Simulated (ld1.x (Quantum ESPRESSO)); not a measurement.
PBEsol TM dataset for uranium (U), scalar-relativistic all-electron reference.

| Quantity | Value |
| --- | --- |
| Element | U |
| Generator | ld1.x (Quantum ESPRESSO) 7.5 |
| Type | norm-conserving Troullier–Martins (Kleinman–Bylander form) |
| Functional | PBEsol |
| Relativity | scalar-relativistic |
| Frozen core | [Xe] 4f14 5d10 |
| Valence charge | 14 |
| Reference configuration | 5f3 6s2 6p6 6d1 7s1 7p0 (charge +1) |
| Partial waves | 6p (bound): rc 2.25 bohr; 6d (bound): rc 2.70 bohr; 5f (bound): rc 1.60 bohr; 6s (bound): rc 1.80 bohr |
| Local potential | the s channel |
| Core correction | none |

Occupied shells without a wave of their own: 7s. They enter only through the test configuration that unscreens the potential.

Poles of the logarithmic derivatives, all-electron (AE) and pseudo (PS). s: poles at -3.9, 2.3 (AE) and -3.9, 1.9 (PS) Ry. p: poles at -1.9, 4.2 (AE) and -1.9, 3.7 (PS) Ry. d: poles at 0.5 (AE) and 0.5 (PS) Ry. f: poles at -0.6, 3.7 (AE) and -0.6, 3.8 (PS) Ry. Test radius 2.96 bohr.

- Cutoffs needed: 100 Ry and 110 Ry (the cutoffs (Ry, on a coarse ladder) from which the occupation-weighted sum of valence levels, in a spherical-Bessel basis at the reference potential, stays within 10 and 1 mRy of its value at 400 Ry)
- Ghost test: no extra level below or beside the all-electron valence levels (p, d, f, s tested) (spherical-Bessel basis up to 400 Ry, 20 bohr box)
- Configuration tests: 1 of 7 tests not solved or not reliable; not counted: 5f3 6s2 6p6 6d2 7s1 7p0 (pseudo-atom not self-consistent, printed error -5.8 eV)

Cost: the run behind this took 5.7 s of wall time on one thread (processor not recorded).
